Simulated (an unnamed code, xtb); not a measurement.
C2H10SeSi2: 3 structures ranked

3 gas-phase structures of C2H10SeSi2, from a drawn sample of its isomers (lower ones may exist). Each was relaxed with GFN2-xTB; where two conformers were screened, the lower at r2SCAN-D4/def2-SVP is listed:

A. `CC[Se][SiH2][SiH3]`, a singlet
B. `CC[SiH2][Se][SiH3]`, a singlet
C. `[SiH3]CC[SiH2][SeH]`, a singlet

Problem. Estimate their order in r2SCAN-D4/def2-SVP energy at these geometries, lowest first.

Solution. Calculated order at r2SCAN-D4/def2-SVP: B (0.0), C (17.7), A (22.7) kcal/mol.

Energies above the lowest of each column, in kcal/mol; the last columns are at PBE0-D3(BJ)/def2-SVP geometries:

```
structure  GFN2-xTB  HF/STO-3G  r2SCAN-D4/def2-SVP  PBE0-D3(BJ)/def2-SVP  CCSD(T)/def2-SVP + ΔMP2/def2-TZVPP
        B       0.0        0.0                 0.0                   0.0                                 0.0
        C      23.9       21.2                17.7                  17.8                                17.4
        A      26.4       22.8                22.7                  22.1                                23.5
```

Every level run on B puts it lowest or level with the lowest. Flexible structures stand in one conformer each, not always the lowest. ΔMP2 is the change of the MP2 energy from the smaller to the larger basis.

Programs: unnamed code, xtb 6.7.1.

Wall-clock times with 15 atoms in the input: unnamed code (15 runs), 0.65 to 96 s each. They ran on 2 threads of Intel Xeon at 2.7 GHz. Each time covers all that its run computed. The hosts were shared, so the times are rough. The unnamed code was a development build.
